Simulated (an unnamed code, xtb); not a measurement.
One start, two levels: CH6F2Si2 (intended: SMILES F[SiH2][C@H](F)[SiH3]), flat 2D drawing with 0.05 A of noise.

```xyz
11

F      0.3229    -2.5094     2.1717
Si     0.0871    -1.2057     1.1244
C      0.1336     0.0761    -0.0306
F     -1.6339     0.3283     0.3682
Si    -0.0345     1.3198    -1.1069
H      1.5286    -1.4845     0.7125
H     -1.2651    -1.0405     1.5086
H      0.9778    -0.1956    -0.2516
H     -1.3914     1.3828    -0.8574
H      1.4748     1.0633    -1.5179
H     -0.1999     2.2654    -2.1208
```
Charge 0, spin multiplicity 1.

With GFN2-xTB (xtb) the first stationary point (minimum) lies 1063.5 kJ/mol below the start; the intended bonds are there, as the stereoisomer F[SiH2][C@@H](F)[SiH3]; point group C1.

Task: What does PBE0/def2-TZVP, restricted in the unnamed code give from the same start?

Result: A different structure: the first stationary point (minimum of the loosely bound pieces) lies 1296.1 kJ/mol below the start; it ends as a complex of CH5FSi2 + FH (closest contact H7···H9 1.7 Å), SMILES F.F[SiH2]C=[SiH2]; point group C1.
Distances (Å): F1–Si2 1.603, Si2–C3 1.813, Si2–H6 1.482, Si2–H7 1.497, C3–Si5 1.704, C3–H8 1.087, F4–H9 0.927, Si5–H10 1.479, Si5–H11 1.476; angles (°): F1–Si2–C3 112.9, F1–Si2–H6 106.0, F1–Si2–H7 106.0, C3–Si2–H6 113.9, C3–Si2–H7 109.2, H6–Si2–H7 108.5, Si2–C3–Si5 122.5, Si2–C3–H8 119.1, Si5–C3–H8 118.4, C3–Si5–H10 123.3, C3–Si5–H11 122.1, H10–Si5–H11 114.6; closest contact between the pieces: H7···H9 1.74. PBE0: Another start of this set ends 63.6 kJ/mol lower at this level (the intended structure, SMILES F[SiH2][C@H](F)[SiH3]; C1).
PBE0: Distances between the pieces and their soft modes are only loosely converged. Bonds are judged by distance (1.2 times the sum of covalent radii, 1.32 for bridging hydrogen, 1.5 where pieces are held stiffly; atoms across a flat four-ring of two O, N, S or halogen bridges, and doubly bridged s-block atoms, are not joined).
